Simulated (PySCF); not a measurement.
# How methods differ on the ionisation energy of Rn

Rn [Rn] (1S) → Rn⁺ [Xe] 4f14 5d10 6s2 6p5 (2P), as a difference of total energies. Computed with PySCF 2.14 in x2c-TZVPPall (11s7p6d3f, 83 functions), with scalar relativity by spin-free X2C-1e. Correlated levels: valence and next inner shell: [Kr] 4d10 4f14 frozen. The calculations carry no spin-orbit coupling.

```json
{"method": "UHF", "ionisation energy (eV)": "10.773"}
{"method": "MP2 (valence and next inner shell)", "ionisation energy (eV)": "11.667"}
{"method": "SCS-MP2 (valence and next inner shell)", "ionisation energy (eV)": "11.551"}
{"method": "CCSD (valence and next inner shell)", "ionisation energy (eV)": "11.489"}
{"method": "CCSD(T) (valence and next inner shell)", "ionisation energy (eV)": "11.534"}
```

Task: How much does correlation contribute at CCSD(T) (valence and next inner shell)?

Result: 11.534 − (10.773) = 0.761 eV, measured against UHF.

A first-order spin-orbit estimate (lowest level to lowest level, LS coupling) adds -1.121 eV.

Errors of the correlated levels include the incompleteness of this basis and the frozen core.

For comparison: 10.748 eV (measured; NIST Atomic Spectra Database, ionization energies).
